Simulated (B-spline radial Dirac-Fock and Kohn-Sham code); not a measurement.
These are calculated numbers from a B-spline atomic structure program; the model is multi-electron Dirac-Fock with separately optimised hole states, Breit and Lamb-shift corrections added in first order. Free atoms and ions in their tabulated ground configurations, energies from the vacuum level.

Question: Order these levels by binding energy, lowest first.
A. In 3s
B. Rf⁴⁺ 4d3/2
C. Rn²⁺ 4d5/2
D. Pr⁵⁺ 3d3/2
E. Sg²⁺ 4d3/2
F. In⁵⁺ 3p1/2

Answer: C (563.6 eV), F (788.5 eV), A (837.2 eV), D (1038.9 eV), B (1288.5 eV), E (1365.0 eV).

Question: Order these levels by binding energy, lowest first.
A. Db⁵⁺ 4f7/2
B. Ho 3d5/2
C. Dy⁺ 3d5/2
D. Tb⁺ 3d5/2
E. Ac⁶⁺ 4d5/2
F. U³⁺ 4s

Answer: E (719.7 eV), A (789.2 eV), D (1250.0 eV), C (1305.0 eV), B (1353.8 eV), F (1479.2 eV).

Question: Order these levels by binding energy, lowest first.
A. Er⁵⁺ 5s
B. Ir⁷⁺ 5s
C. Pt⁷⁺ 5p3/2
D. Lu⁶⁺ 4d5/2
E. Au⁷⁺ 4f5/2
F. F⁶⁺ 2s

Answer: A (125.3 eV), C (162.8 eV), F (185.0 eV), E (206.7 eV), B (211.3 eV), D (296.6 eV).
